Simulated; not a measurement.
```yaml
crystal:
  periodic: [false, false, false]
  atoms:
    - {symbol: Mg, position_ang: [-2.542890, -3.716172, 1.486845]}
    - {symbol: Mg, position_ang: [2.025743, 1.750434, 1.339595]}
    - {symbol: Mg, position_ang: [-1.151478, -1.424901, 0.171394]}
    - {symbol: Mg, position_ang: [0.387464, 1.071104, -1.171518]}
    - {symbol: Te, position_ang: [1.387401, -0.819162, 0.982914]}
    - {symbol: Te, position_ang: [1.619032, 3.450842, -0.598848]}
    - {symbol: Te, position_ang: [-1.725281, -0.312146, -2.210373]}
basis:
  gaussian: {orbitals: def2-TZVP, initial_orbitals: start.molden}
total_charge: 1
magnetization: {spin_polarized: true, initial_magnetization: 1}
hamiltonian: {xc: {name: wB97X-V}}
scf: {omitted_lower_state_checks: [starts]}
output: {orbitals: {seedname: orbitals}}
```

The file start.molden holds the orbitals of an earlier run on this structure, at another level or in another basis.

```sh
$ dft run in.yaml --threads 4 --pin off --events-out ev --progress --plain --max-ram 4787MiB
```

Task: Does this run fit into the memory that it is given?

Result: No. It has 278 basis functions, and the program plans for 6 GiB where 5 GiB are given.

The wB97X-V/def2-TZVP single point behind this (7 atoms in its input) lasted 4.3 s of wall time on 4 threads of Arm Neoverse V1. The host was shared, so the time is rough. The program was a development build.
